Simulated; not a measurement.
Problem. Method: scalar-relativistic Kohn-Sham, PBE, spin-polarised, spherical densities, finite nucleus; open shells are filled with parallel spins first (spin-orbit coupling, left out, can overturn this in heavy ions); Fermi nuclear charge, rms radius of each element as measured or else 0.836 A^(1/3) + 0.57 fm; computed with a radial shooting solver on a logarithmic mesh with Libxc functionals. Each species is in its NIST ground configuration. Rank Os3+, Tl3+, Ta3+, Re3+, Pt3+, Au3+, Rn3+, Hg3+, Bi3+, Po3+, Ir3+, Hf3+, W3+, At3+, Pb3+ by Delta-SCF ionisation energy (eV), largest first.

Solution. Tl3+ 51.598, Hg3+ 49.159, Au3+ 46.657, Bi3+ 45.121, Pt3+ 44.075, Pb3+ 42.932, Os3+ 42.921, Ir3+ 41.394, Rn3+ 40.560, Re3+ 40.554, W3+ 38.130, At3+ 37.767, Ta3+ 35.638, Po3+ 34.838, Hf3+ 33.069.

Time and hardware: 30 timed runs behind this took 0.27 to 0.32 s of wall time each (median 0.3 s), on one thread (processor not recorded).
